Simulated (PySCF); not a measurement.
Substituent effects on chemical shifts

Parent skeleton `[CH2:1]1[CH2:2][O:3][SiH2:4][CH2:5]1`; one hydrogen on atom 2 is replaced by X. Hydrogens on one atom are averaged.

In vacuum, one computed conformer, rapidly exchanging positions averaged, non-relativistic Hamiltonian. Geometry from GFN2-xTB; NMR shieldings at PBE0/pcSseg-1/GIAO; PySCF 2.14.

δ = σ(ref) − σ, references computed at the same level: ¹³C (186.93 ppm) and ²⁹Si (349.16 ppm) and ¹H (31.72 ppm) against TMS; ¹⁷O (336.08 ppm) vs H2O.

Parent (X = H): C1 29.4, C2 72.6, O3 29.1, Si4 -2.1, C5 11.6, H(C1) 1.82, H(C2) 4.14, H(Si4) 4.99, H(C5) 1.01 ppm. Effects are Δδ = δ(X) − δ(H), positive for deshielding.

Known members:
| X | C1 | C2 | O3 | Si4 | C5 | H(C1) | H(C2) | H(Si4) | H(C5) |
| --- | --- | --- | --- | --- | --- | --- | --- | --- | --- |
| OiPr | +6.1 | +30.0 | +53.1 | +1.6 | -3.8 | +0.03 | +1.40 | +0.02 | +0.14 |
| N=CH2 | +4.3 | +25.5 | +27.3 | -0.2 | -4.6 | +0.40 | +2.14 | +0.04 | -0.15 |

Four more derivatives gave (Δδ, ppm):
```tsv
compound	C1	C2	O3	Si4	C5	H(C1)	H(C2)	H(Si4)	H(C5)
1	+5.0	+8.8	+10.3	+2.5	+0.8	+0.09	-0.01	+0.03	+0.19
2	+6.6	+13.0	+21.3	-0.3	+1.3	-0.14	-0.40	+0.05	+0.10
3	+10.1	+9.3	+37.7	-2.8	+3.0	-0.04	-0.10	+0.01	+0.22
4	+6.1	+34.6	+51.3	+1.7	-3.6	+0.07	+1.28	+0.02	+0.13
```

Their substituents are C2H5, CH2F, CH2SiH3, OC2H5. Which is which?

Results:

1: X = CH2F (FC[C@H]1CC[SiH2]O1); 2: X = C2H5 (CC[C@H]1CC[SiH2]O1); 3: X = CH2SiH3 ([SiH3]C[C@H]1CC[SiH2]O1); 4: X = OC2H5 (CCO[C@@H]1CC[SiH2]O1).

Experimental scales use liquid or dissolved standards, which lie at an offset from isolated H2O (liquid H2O: subtract about 36 ppm).

Run times: 7 timed runs behind this (PBE0/pcSseg-1 NMR shielding; inputs of 13 to 23 atoms) took 32 s to 1.7 min of wall time each (median 56 s), on one thread of various Arm Neoverse and Intel Xeon processors. The hosts were shared with other jobs, which can slow a run.
